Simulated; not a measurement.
Mulliken charges of C2H6B2, SMILES `BB1CC1` from ωB97M-V/def2-TZVPP (PBE0-D4/def2-TZVP geometry).

```json
{"atom": "B1", "x (Å)": "-1.343", "y (Å)": "1.068", "z (Å)": "-0.849", "charge (e)": "-0.274"}
{"atom": "B2", "x (Å)": "-0.221", "y (Å)": "0.177", "z (Å)": "-0.143", "charge (e)": "0.157"}
{"atom": "C3", "x (Å)": "0.534", "y (Å)": "-1.171", "z (Å)": "0.042", "charge (e)": "-0.252"}
{"atom": "C4", "x (Å)": "0.942", "y (Å)": "0.002", "z (Å)": "0.876", "charge (e)": "-0.252"}
{"atom": "H5", "x (Å)": "-1.114", "y (Å)": "1.697", "z (Å)": "-1.844", "charge (e)": "0.090"}
{"atom": "H6", "x (Å)": "-2.456", "y (Å)": "1.142", "z (Å)": "-0.409", "charge (e)": "0.090"}
{"atom": "H7", "x (Å)": "-0.008", "y (Å)": "-1.985", "z (Å)": "0.512", "charge (e)": "0.110"}
{"atom": "H8", "x (Å)": "1.186", "y (Å)": "-1.492", "z (Å)": "-0.765", "charge (e)": "0.110"}
{"atom": "H9", "x (Å)": "1.879", "y (Å)": "0.502", "z (Å)": "0.654", "charge (e)": "0.110"}
{"atom": "H10", "x (Å)": "0.685", "y (Å)": "0.008", "z (Å)": "1.931", "charge (e)": "0.110"}
```

**Question.** By hand: the dipole of these point charges (1 e Å = 4.8032 D).

**Answer.** Σ q r = (0.052, -0.041, 0.033) e Å, of length 0.074 e Å = 0.36 D.

**Question.** How does the dipole of the full density compare? (An estimate is asked.)

**Answer.** The program gave: (0.132, -0.105, 0.083) e Å, 0.90 D; the point charges give 0.40 times that, at 0° from its direction.

Point charges leave out the atoms' own dipoles, such as those of lone pairs, and Mulliken's split depends on the basis, so the two needn't agree.

Wall-clock times of runs on this molecule (10 atoms): PBE0-D4/def2-TZVPP single point, 2.3 s; B97M-V/def2-TZVPP single point, 6 s; wB97M-V/def2-TZVPP single point, 8 s; PBE0-D4/def2-TZVP relaxation, 15 s; PBE0-D4/def2-TZVP vibrational analysis, 1.7 min. They ran on 2 threads of AMD EPYC 7B13. The hosts were shared, so the times are rough. The program was a development build.
